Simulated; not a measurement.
All-electron atom: Tl3+ in [Kr] 4d10 4f14 5s1.75 5p6 5d10 6s0.25 (fractional occupations, a model configuration).

Method: scalar-relativistic Kohn-Sham, exchange-only B88, spin-polarised, spherical densities, point nucleus; open shells are filled with parallel spins first (spin-orbit coupling, left out, can overturn this in heavy ions); computed with a radial shooting solver on a logarithmic mesh with Libxc functionals.

Energy parts (eV):
part                   energy
total              -550743.87
kinetic             620686.22
electron-nucleus  -1371522.03
Hartree             210270.98
exchange            -10179.04

Orbitals (lengths in bohr, moments of r in powers of bohr; r(max) is where P^2 peaks):
[
 {"orbital": "1s up", "occ.": "1", "eigenvalue (eV)": "-85677.85", "<1/r>": "99.54", "r(max)": "0.01003"},
 {"orbital": "1s down", "occ.": "1", "eigenvalue (eV)": "-85677.79", "<1/r>": "99.54", "r(max)": "0.01003"},
 {"orbital": "2s up", "occ.": "1", "eigenvalue (eV)": "-15279.69", "<1/r>": "23.36", "r(max)": "0.05812"},
 {"orbital": "2s down", "occ.": "1", "eigenvalue (eV)": "-15279.65", "<1/r>": "23.36", "r(max)": "0.05812"},
 {"orbital": "2p up", "occ.": "3", "eigenvalue (eV)": "-13143.90", "<1/r>": "20.60", "r(max)": "0.04832"},
 {"orbital": "2p down", "occ.": "3", "eigenvalue (eV)": "-13143.86", "<1/r>": "20.60", "r(max)": "0.04832"},
 {"orbital": "3s up", "occ.": "1", "eigenvalue (eV)": "-3670.034", "<1/r>": "8.656", "r(max)": "0.1639"},
 {"orbital": "3s down", "occ.": "1", "eigenvalue (eV)": "-3669.994", "<1/r>": "8.656", "r(max)": "0.1639"},
 {"orbital": "3p up", "occ.": "3", "eigenvalue (eV)": "-3055.520", "<1/r>": "7.850", "r(max)": "0.1638"},
 {"orbital": "3p down", "occ.": "3", "eigenvalue (eV)": "-3055.479", "<1/r>": "7.850", "r(max)": "0.1638"},
 {"orbital": "3d up", "occ.": "5", "eigenvalue (eV)": "-2419.514", "<1/r>": "7.374", "r(max)": "0.1334"},
 {"orbital": "3d down", "occ.": "5", "eigenvalue (eV)": "-2419.475", "<1/r>": "7.374", "r(max)": "0.1334"},
 {"orbital": "4s up", "occ.": "1", "eigenvalue (eV)": "-842.4575", "<1/r>": "3.722", "r(max)": "0.3688"},
 {"orbital": "4s down", "occ.": "1", "eigenvalue (eV)": "-842.3861", "<1/r>": "3.722", "r(max)": "0.3688"},
 {"orbital": "4p up", "occ.": "3", "eigenvalue (eV)": "-641.0747", "<1/r>": "3.349", "r(max)": "0.3889"},
 {"orbital": "4p down", "occ.": "3", "eigenvalue (eV)": "-640.9952", "<1/r>": "3.349", "r(max)": "0.3889"},
 {"orbital": "4d up", "occ.": "5", "eigenvalue (eV)": "-405.2576", "<1/r>": "3.008", "r(max)": "0.3954"},
 {"orbital": "4d down", "occ.": "5", "eigenvalue (eV)": "-405.1598", "<1/r>": "3.009", "r(max)": "0.3954"},
 {"orbital": "4f up", "occ.": "7", "eigenvalue (eV)": "-144.2815", "<1/r>": "2.606", "r(max)": "0.3578"},
 {"orbital": "4f down", "occ.": "7", "eigenvalue (eV)": "-144.1579", "<1/r>": "2.607", "r(max)": "0.3578"},
 {"orbital": "5s up", "occ.": "1", "eigenvalue (eV)": "-160.9785", "<1/r>": "1.555", "r(max)": "0.8068"},
 {"orbital": "5s down", "occ.": "0.75", "eigenvalue (eV)": "-160.6505", "<1/r>": "1.555", "r(max)": "0.8068"},
 {"orbital": "5p up", "occ.": "3", "eigenvalue (eV)": "-105.8032", "<1/r>": "1.328", "r(max)": "0.9029"},
 {"orbital": "5p down", "occ.": "3", "eigenvalue (eV)": "-105.5065", "<1/r>": "1.327", "r(max)": "0.9032"},
 {"orbital": "5d up", "occ.": "5", "eigenvalue (eV)": "-44.2917", "<1/r>": "0.9790", "r(max)": "1.106"},
 {"orbital": "5d down", "occ.": "5", "eigenvalue (eV)": "-44.0222", "<1/r>": "0.9792", "r(max)": "1.107"},
 {"orbital": "6s up", "occ.": "0.25", "eigenvalue (eV)": "-34.8238", "<1/r>": "0.5857", "r(max)": "1.949"},
 {"orbital": "6s down", "occ.": "0", "eigenvalue (eV)": "-34.4571", "<1/r>": "0.5865", "r(max)": "1.947"}
]

The highest occupied level is 6s up at -34.824 eV. Summed over all electrons, <r^2> = 38.33 bohr^2, which gives a Langevin (diamagnetic) susceptibility term of -30.4 x 10^-6 cm^3/mol. Spin moment in Bohr magnetons: 0.5. The density falls to 0.001 e/bohr^3 at r = 3.28 bohr.

The run behind this took 0.38 s of wall time on one thread (processor not recorded).
